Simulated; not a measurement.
PBE against PBE0 for SiH2Cl2. Each level is taken at its own relaxed geometries (where no basis is named, def2-TZVP; DFT functionals carry a dispersion term only where D3 is named).

The structure compared is the lowest at PBE0 among those that both levels reach and that pass the checks made (modes over 15 cm⁻¹, clear bonding, no singlet with degenerate open orbitals and, where defined, T1 under 0.022 for singlets or 0.03 for open shells and <S²> within 0.1 of the pure value). Its geometry at PBE0:

```xyz
5

Si    -0.0035    -0.1402     0.0047
Cl     1.6970     0.9882     0.0053
Cl    -1.6487     1.0648    -0.0754
H     -0.0507    -0.9136     1.2602
H      0.0061    -0.9991    -1.1948
```
Charge 0, spin multiplicity 1.

| quantity | PBE | r2SCAN | B3LYP (VWN5) | PBE0 | PBE − PBE0 |
|---|---|---|---|---|---|
| mean Cl–Si bond of the singlet (Å) | 2.057 | 2.043 | 2.054 | 2.041 | +0.016 |
| mean Si–H bond of the singlet (Å) | 1.486 | 1.474 | 1.471 | 1.475 | +0.010 |
| highest mode of the singlet (cm⁻¹) | 2218 | 2280 | 2288 | 2286 | -68 |
| harmonic zero-point energy of the singlet (kcal/mol) | 12.41 | 12.83 | 12.83 | 12.84 | -0.43 |

From some starts the two end differently, for example:
- multiplicity 3: PBE gives same bonds, four-coordinate with largest angles of 143° and 104° (Cs minimum); PBE0 gives same bonds, four-coordinate with largest angles of 145° and 106° (C1 minimum, +98.4 kcal/mol above the structure compared).

Open shells are unrestricted. Singlets are unrestricted at PBE, r2SCAN, B3LYP (VWN5), PBE0. Only some starts were tried; other isomers or loose complexes may lie lower. Multiplicity 5 is left out (unconverged or unlike at the two levels, or too high above the lowest end found). Modes are matched by rank, not by symmetry. The multiplicity alone is fixed; the levels may sit in different spatial states. 

PBE0 is itself an approximate functional, so these are differences between two approximations. Differences are taken before rounding.
Like structures have the same bonds, angles within 12° and torsions within 30°; open shells and d-metal species must also agree within 0.045 Å and 12 % in the top mode, and such a diatomic may not be both longer by over 0.015 Å and stiffer by over 3 % at one level, to screen out the grossest mismatches of electronic state.
Bonds are judged by distance (1.2 times the sum of covalent radii, 1.32 for bridging hydrogen, 1.5 where pieces are held stiffly; atoms across a flat four-ring of two O, N, S or halogen bridges, and doubly bridged s-block atoms, are not joined).
